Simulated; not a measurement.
An input meant for C4H12Cl2N2Zr (charge 0, singlet).

```yaml
crystal:
  periodic: [false, false, false]
  atoms:
    - {symbol: Zr, position_ang: [-1.002049, -0.415594, -0.761147]}
    - {symbol: N, position_ang: [-0.867083, -0.248723, 1.241522]}
    - {symbol: C, position_ang: [0.160146, 0.221484, 2.140853]}
    - {symbol: C, position_ang: [-2.064914, -0.720572, 1.912644]}
    - {symbol: H, position_ang: [-0.197947, 1.071689, 2.755414]}
    - {symbol: H, position_ang: [1.041796, 0.563099, 1.577499]}
    - {symbol: H, position_ang: [0.485927, -0.575027, 2.840103]}
    - {symbol: H, position_ang: [-2.819632, -1.066097, 1.179400]}
    - {symbol: H, position_ang: [-1.854878, -1.576851, 2.582760]}
    - {symbol: H, position_ang: [-2.544887, 0.078876, 2.510967]}
    - {symbol: N, position_ang: [0.736378, 0.325276, -1.447301]}
    - {symbol: C, position_ang: [1.872338, -0.526344, -1.143137]}
    - {symbol: C, position_ang: [1.064438, 1.512159, -2.206516]}
    - {symbol: H, position_ang: [2.367285, -0.900488, -2.060652]}
    - {symbol: H, position_ang: [1.553289, -1.415749, -0.565437]}
    - {symbol: H, position_ang: [2.632172, 0.003244, -0.534241]}
    - {symbol: H, position_ang: [0.158763, 2.106527, -2.401913]}
    - {symbol: H, position_ang: [1.784042, 2.154205, -1.660877]}
    - {symbol: H, position_ang: [1.521803, 1.255119, -3.182067]}
    - {symbol: Cl, position_ang: [-2.835370, 0.910741, -1.524329]}
    - {symbol: Cl, position_ang: [-1.191619, -2.756975, -1.253544]}
basis:
  gaussian: {orbitals: STO-3G}
hamiltonian: {xc: {name: PBE-QIDH}}
smearing: {width: 0.1}
```

```sh
$ dft run in.yaml --threads 2 --pin off --events-out ev --progress --plain --max-ram 32768MiB --backend cuda --devices 0, --max-vram 18GiB
```

Task: Predict how the program answers.

Result: The program refused the input. The input holds a key that doesn't belong there.
```
Error: YAML parse error: error: line 28 column 1: unknown field `smearing`, expected one of crystal, accuracy, basis, kpoints, hamiltonian, magnetization, projection, total_charge, correlation, batch, efield, external_charges, scf, relax, neb, saddle, md, ramp, phonons, dielectric, real_time, elastic, magnetic_configurations, gw, evaluate, workflow, output, checkpoint, execution
26 |   gaussian: {orbitals: STO-3G}
27 | hamiltonian: {xc: {name: PBE-QIDH}}
28 | smearing: {width: 0.1}
```

Cost: the run behind this (21 atoms in its input) lasted 0.05 s of wall time on one NVIDIA H100 GPU, with 2 threads of AMD EPYC 7R13. The host and GPU were shared, and the program was a development build.
